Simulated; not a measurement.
C3H10SSi can be A, `CCC[SiH2]S`, or B, `CC[SiH2]SC`.

Computed with an electronic-structure code on PBE0-D4/def2-TZVP structures; ΔE is electronic, products minus reactants. CBS: MP2 limit from def2 TZ/QZ plus the TZ coupled-cluster correction, frozen cores. Functionals use def2-TZVPP. B3LYP here is the variant with VWN-RPA as its local correlation; programs differ in this. One conformer a species, not always the lowest.

(1) Which isomer does CCSD(T)/CBS put lower? Give the gap. (Estimate.)

(2) Give E(B) − E(A) in kJ/mol with HF/def2-TZVPP, B3LYP-D4, PBE-D4, MP2/def2-TZVPP, B3LYP, r2SCAN-D4, PBE0-D4. (An estimate is asked.)

Largest T1 diagnostic: 0.010.

Answers

(1) The program gave: A, by 15.2 kJ/mol.

(2) The program gave: HF/def2-TZVPP 18.1, B3LYP-D4 11.1, PBE-D4 10.2, MP2/def2-TZVPP 15.5, B3LYP 13.8, r2SCAN-D4 12.9, PBE0-D4 12.5. None reverses the order clearly.

Wall-clock times of runs on species here: PBE0-D4/def2-TZVP relaxation (2 runs), 12 to 16 s each. They ran on one NVIDIA H100 GPU, with 2 threads of AMD EPYC 7R13. Shared hosts and GPUs; development build.
